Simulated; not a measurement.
Stepwise reaction of `C[Si](O)(O)[SiH3]` with hydrogen chloride, as a gas-phase model of exchange steps in deposition or etching. ΔE in kJ/mol; ΔG adds harmonic PBE0-D4 terms to CCSD(T)/CBS, at 1 bar.

Computed with an electronic-structure code on PBE0-D4/def2-TZVP structures; ΔE is electronic, products minus reactants. CCSD(T)/CBS is the MP2 limit (def2-TZVPP, def2-QZVPP) plus CCSD(T) − MP2 in def2-TZVPP, frozen cores. This one scheme is used for every species. Functionals use def2-TZVPP. B3LYP here is the variant with VWN-RPA as its local correlation; programs differ in this. Each species was taken in one conformer, which may not be the lowest.

| step | reaction | PBE-D4 | B3LYP-D4 | ωB97M-V | CCSD(T)/CBS | ΔG(400 K) |
| --- | --- | --- | --- | --- | --- | --- |
| 1 | `C[Si](O)(O)[SiH3]` + HCl → `C[Si](O)([SiH3])Cl` + H₂O | -8.9 | -3.1 | -3.8 | -6.2 | -3.2 |
| 2 | `C[Si](O)([SiH3])Cl` + HCl → `C[Si]([SiH3])(Cl)Cl` + H₂O | -9.0 | -1.6 | -2.6 | -5.2 | 0.2 |

By hand: ΔE of the 2 steps together at CCSD(T)/CBS.

(-6.2) + (-5.2) = -11.4 kJ/mol, or -5.7 kJ/mol a step.

In ΔE the steps differ by no more than 1.0 kJ/mol. All are downhill at CCSD(T)/CBS. ΔG lies between -3.2 and 0.2 kJ/mol a step. PBE-D4 differs from CCSD(T)/CBS by -3.8 to -2.7 kJ/mol a step. Only this route is followed, and other bonds may react first. Isolated molecules leave out the surface, adducts and barriers. Largest T1 diagnostic: 0.012.

Wall times of runs on species here (2 to 13 atoms): CCSD(T)/def2-QZVPP single point (2 runs), 0.95 to 1.4 s each on 2 threads; PBE0-D4/def2-TZVP vibrational analysis (5 runs), 0.8 s to 3.6 min each on 2 to 4 threads. They ran on Arm Neoverse V1 or Intel Xeon Platinum 8488C (where recorded). Some hosts were shared, and the program was a development build.
